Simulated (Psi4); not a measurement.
H3Si, charge +1, singlet, geometry from GFN2-xTB (a state made from the parent by changing its charge), with bond 2-1 at 1.6 times its length. Base run: R2SCAN/6-31G (Psi4).

The Psi4 input:
```
memory 2 GB

molecule {
1 1
Si   -0.00000000    0.00000000    0.00000000
H    -0.99944666    2.12002037   -0.00280184
H     1.45896702   -0.12200863   -0.04882359
H    -0.83431286   -1.20300410    0.05057475
}

set {
  basis 6-31g
}

energy('r2scan')
print_variables()
```

Variants of this job, named by their change:

| change | ΔE vs base (µEh) | SCF cycles | grid points | basis functions |
|---|---|---|---|---|
| base | 0.0 | 7 | 87674 | 19 |
| diis_max_vecs = 3 | 0.0 | 7 | 87674 | 19 |
| d_convergence = 1e-10 | 0.0 | 10 | 87674 | 19 |
| ints_tolerance = 1e-8 | 0.0 | 7 | 87674 | 19 |
| guess = core | 0.0 | 9 | 87674 | 19 |
| dft_radial_scheme = becke | 26.3 | 7 | 78609 | 19 |
| scf_type = mem_df | 0.0 | 7 | 87674 | 19 |
| scf_type = cd | -29.4 | 7 | 87674 | 19 |
| basis_guess = sto-3g | 0.0 | 6 | 87674 | 19 |
| diis_max_vecs = 15 | 0.0 | 7 | 87674 | 19 |
| scf_type = dfdirj+link | 1.7 | 7 | 87674 | 19 |
| dft_radial_scheme = mura | -3.3 | 7 | 88456 | 19 |
| df_basis_scf = cc-pvqz-jkfit | 9.6 | 7 | 87674 | 19 |
